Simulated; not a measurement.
Values are calculated unless marked as measured or tabulated.
All-electron atom: Mg2+ in [Ne]. Code: a radial shooting solver on a logarithmic mesh with Libxc functionals. Model: scalar-relativistic Kohn-Sham, PBE, spin-polarised, spherical densities, finite nucleus; Fermi nuclear charge, rms radius 3.057 fm.

Normalised radial functions P(r) = r R(r), r in bohr:

r,1s,2s,2p
0.008505,0.6230,0.1579,0.0038
0.01153,0.8133,0.2059,0.0067
0.01575,1.0550,0.2666,0.0122
0.02134,1.3356,0.3363,0.0217
0.02892,1.6514,0.4131,0.0380
0.0392,1.9779,0.4883,0.0655
0.05355,2.2763,0.5470,0.1124
0.07258,2.4619,0.5593,0.1852
0.09836,2.4642,0.4919,0.2947
0.1333,2.2238,0.3085,0.4485
0.1821,1.7329,-0.0197,0.6499
0.2468,1.1269,-0.4471,0.8667
0.3345,0.5736,-0.8849,1.0570
0.4533,0.2108,-1.1840,1.1535
0.6193,0.0480,-1.2148,1.0966
0.8394,0.0063,-0.9710,0.8883
1.138,0.0004,-0.5936,0.5940
1.542,0.0000,-0.2637,0.3126
2.106,0.0000,-0.0751,0.1166

1s: eigenvalue -1280.2 eV, 0 radial nodes, <r> = 0.131 bohr, 90 % of the charge inside 0.234 bohr. 2s: eigenvalue -99.968 eV, 1 radial node at r = 0.179 bohr, <r> = 0.695 bohr, 90 % of the charge inside 1.10 bohr. 2p: eigenvalue -66.705 eV, 0 radial nodes, <r> = 0.684 bohr, 90 % of the charge inside 1.17 bohr.

Timing: the calculation behind this needed 0.11 s of wall time on one thread of Arm Neoverse N1. The host was shared with other jobs, which can slow a run.
